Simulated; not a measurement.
Values are calculated unless marked as measured or tabulated.
V II, 22 electrons, occupied as [Ne] 3s1 3p6 3d4 4p1 (not the ground configuration).

Code: a radial shooting solver on a logarithmic mesh with Libxc functionals. Model: scalar-relativistic Kohn-Sham, PBEsol, spin-unpolarised, spherical densities, finite nucleus; Fermi nuclear charge, rms radius 3.6002 fm.

Energy parts (eV):
total: -25718.754
kinetic: 25953.278
electron-nucleus: -61033.418
Hartree: 10549.423
exchange-correlation: -1188.036

Orbitals (lengths in bohr, moments of r in powers of bohr; r(max) is where P^2 peaks; r(90%) holds 90 % of the orbital's charge):
| orbital | occ. | eigenvalue (eV) | r(90%) | <r^2> | r(max) | <r> |
|---|---|---|---|---|---|---|
| 1s | 2 | -5372.692 | 0.119 | 0.005944 | 0.04352 | 0.06648 |
| 2s | 2 | -613.6129 | 0.479 | 0.1124 | 0.2557 | 0.3084 |
| 2p | 6 | -514.7428 | 0.450 | 0.09252 | 0.2079 | 0.2740 |
| 3s | 1 | -80.5498 | 1.42 | 1.031 | 0.8182 | 0.9455 |
| 3p | 6 | -54.3867 | 1.55 | 1.199 | 0.8423 | 1.009 |
| 3d | 4 | -15.0148 | 2.26 | 2.237 | 0.8765 | 1.314 |
| 4s | 0 | -11.7927 | 4.41 | 10.10 | 2.552 | 2.977 |
| 4p | 1 | -7.5548 | 5.48 | 15.43 | 3.138 | 3.673 |
| 4d | 0 | -2.9648 | 9.25 | 43.54 | 5.240 | 6.152 |

The highest occupied level is 4p at -7.555 eV. The configuration is held as typed, so some empty levels lie below it. The density falls to 0.001 e/bohr^3 at r = 4.36 bohr.

Run time: the calculation behind this needed 0.08 s (wall time) on one thread of Arm Neoverse V2. The host was shared, so the time is rough.
